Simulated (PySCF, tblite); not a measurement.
Isomers of C8H6N (doublet state), one GFN2-xTB conformer each. Single-point energies are computed at B3LYP/pcH-1 (PySCF, gas phase, no added dispersion term), electronic only. GFN2-xTB treats the open shell by occupation alone, and not every SCF solution was tested for stability.

```json
{"SMILES": "C=C1[C]=CC(CC#N)=C1", "GFN2-xTB relative energy (kcal/mol)": "47.6"}
{"SMILES": "[CH2]C#Cc1ccccn1", "GFN2-xTB relative energy (kcal/mol)": "0.0"}
{"SMILES": "[H]/[C]=C1\\C=CC(CC#N)=C1", "GFN2-xTB relative energy (kcal/mol)": "42.0"}
{"SMILES": "C=C1[C]=C(CC#N)C=C1", "GFN2-xTB relative energy (kcal/mol)": "48.1"}
```

Conformers: `[CH2:1]=[C:2]1[C:3]=[CH:4][C:5]([CH2:6][C:7]#[N:8])=[CH:9]1` (doublet state) with C4–C5–C6–C7 -66°; `[H]/[C:1]=[C:2]1\[CH:3]=[CH:4][C:5]([CH2:6][C:7]#[N:8])=[CH:9]1` (doublet state) with C4–C5–C6–C7 66°; `[CH2:1]=[C:2]1[C:3]=[C:4]([CH2:5][C:6]#[N:7])[CH:8]=[CH:9]1` (doublet state) with C3–C4–C5–C6 -118°.

Question: What does B3LYP/pcH-1 give for the same structures?

Answer: 
```tsv
SMILES	B3LYP/pcH-1 E (Eh)	B3LYP/pcH-1 (kcal/mol)	GFN2-xTB (kcal/mol)	point group
[CH2]C#Cc1ccccn1	-363.13056	0.0	0.0	Cs
[H]/[C]=C1\C=CC(CC#N)=C1	-363.08240	30.2	42.0	C1
C=C1[C]=CC(CC#N)=C1	-363.07440	35.2	47.6	C1
C=C1[C]=C(CC#N)C=C1	-363.07423	35.3	48.1	C1
```

Both levels put the same isomer lowest; measured from each level's own lowest isomer, the values differ by up to 12.8 kcal/mol (C=C1[C]=C(CC#N)C=C1: 48.1 against 35.3). Neighbours under 5.0 kcal/mol apart (C=C1[C]=CC(CC#N)=C1 and C=C1[C]=C(CC#N)C=C1) can change places with a better method, another conformer or zero-point energy.

Question: What happens when harmonic zero-point energies from GFN2-xTB frequencies are added?

Answer: 
```
                  SMILES  ZPE (kcal/mol)  electronic (kcal/mol)  with ZPE (kcal/mol)
        [CH2]C#Cc1ccccn1            67.9                    0.0                  0.0
[H]/[C]=C1\C=CC(CC#N)=C1            67.8                   30.2                 30.1
     C=C1[C]=CC(CC#N)=C1            68.3                   35.2                 35.6
     C=C1[C]=C(CC#N)C=C1            68.3                   35.3                 35.7
```

The zero-point energies span 0.5 kcal/mol. The order is unchanged.

Wall time of the runs with 15 atoms in the input: PySCF (4 runs), 85 s to 3 min each. They ran on one thread of various AMD EPYC and Arm Neoverse processors. The times give a sense of scale. The hosts were shared with other jobs, which can slow a run.
